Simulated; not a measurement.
U V, configuration [Rn] 5f2. Method: Dirac Kohn-Sham, LB94 model potential, spin-unpolarised, spherical densities, finite nucleus; open shells fill j = l - 1/2 first; Fermi nuclear charge, rms radius 5.8571 fm; computed with a radial shooting solver on a logarithmic mesh with Libxc functionals.

Normalised radial functions P(r) = r R(r) (large component), r in bohr:

r,6s1/2,6p3/2
0.002458,0.1129,0.0065
0.003332,0.1265,0.0110
0.004515,0.1349,0.0185
0.00607,0.1334,0.0300
0.008227,0.1153,0.0479
0.01115,0.0738,0.0734
0.01511,0.0049,0.1065
0.02032,-0.0825,0.1414
0.02753,-0.1685,0.1670
0.03732,-0.2031,0.1584
0.05017,-0.1344,0.0907
0.06799,0.0512,-0.0456
0.09215,0.2489,-0.1925
0.1239,0.2534,-0.2220
0.1679,-0.0403,-0.0366
0.2276,-0.3707,0.2505
0.306,-0.2655,0.3009
0.4146,0.2877,-0.0529
0.562,0.5703,-0.4518
0.7555,0.0743,-0.3445
1.024,-0.7362,0.2768
1.388,-1.0098,0.8171
1.866,-0.6890,0.8466
2.529,-0.2608,0.5002
3.427,-0.0502,0.1638
4.607,-0.0044,0.0273
6.244,-0.0001,0.0017

6s1/2: eigenvalue -91.325 eV, 5 radial nodes at r = 0.0154, 0.0633, 0.163, 0.358, 0.776 bohr, <r> = 1.44 bohr, 90 % of the charge inside 2.03 bohr. 6p3/2: eigenvalue -62.622 eV, 4 radial nodes at r = 0.0622, 0.175, 0.401, 0.907 bohr, <r> = 1.79 bohr, 90 % of the charge inside 2.54 bohr.

The calculation behind this took 0.42 s on one thread (processor not recorded).
